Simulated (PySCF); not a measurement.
Spectrum to structure. Level of theory: TDDFT PBE0/def2-SVPD, vertical, gas phase, core orbitals frozen in the response in PySCF. Geometries: GFN2-xTB, one conformer each.

```json
{"state": "S1", "E (eV)": "6.69", "f": "0.017"}
{"state": "S2", "E (eV)": "7.03", "f": "0.284"}
{"state": "S3", "E (eV)": "7.42", "f": "0.027"}
{"state": "S4", "E (eV)": "7.49", "f": "0.0077"}
{"state": "S5", "E (eV)": "7.88", "f": "0.0028"}
{"state": "S6", "E (eV)": "8.03", "f": "0.069"}
```

Triplets computed (Tamm–Dancoff): 4.38, 6.60 eV.

Question: Which structure fits? All have the formula C7H14.
A. butylcyclopropane (`CCCCC1CC1`)
B. 2,4-dimethyl-1-pentene (`C=C(CC(C)C)C`)
C. ethylcyclopentane (`CCC1CCCC1`)

Answer: B. Its S1, at 6.69 eV, is the lowest among the candidates; the nearest of the others has S1 at 7.66 eV. S1 is HOMO→LUMO+1 (78%), HOMO→LUMO (15%). Löwdin shares by element: HOMO carbon 80% or more (atoms not listed hold the other 20%); LUMO carbon 55% or more, hydrogen 13% or more (atoms not listed hold the other 32%). At the same level the other candidates give, for their lowest levels:
- `CCC1CCCC1`: 8.27 eV (f 0.004); 8.38 eV (f 0.006); 8.41 eV (f 0.012); 8.66 eV (f 0.004); 8.76 eV (f 0.005); T1 8.03 eV; HOMO -8.62, LUMO 0.79 eV
- `CCCCC1CC1`: 7.66 eV (f 0.006); 7.95 eV (f 0.002); 7.99 eV (f 0.005); 8.02 eV (f 0.028); 8.19 eV (f 0.004); T1 7.53 eV; HOMO -7.84, LUMO 0.88 eV

Shape of the structure used: `[CH2:1]=[C:2]([CH3:3])[CH2:4][CH:5]([CH3:6])[CH3:7]`: C1–C2–C4–C5 113°, C2–C4–C5–C6 177°.

Time and hardware: 3 timed runs behind this (TDDFT PBE0/def2-SVPD; inputs of 21 atoms) needed 52 s to 2.3 min of wall time each, on one thread of Intel Xeon Platinum 8259CL (where recorded). Some hosts were shared, so the times are rough.
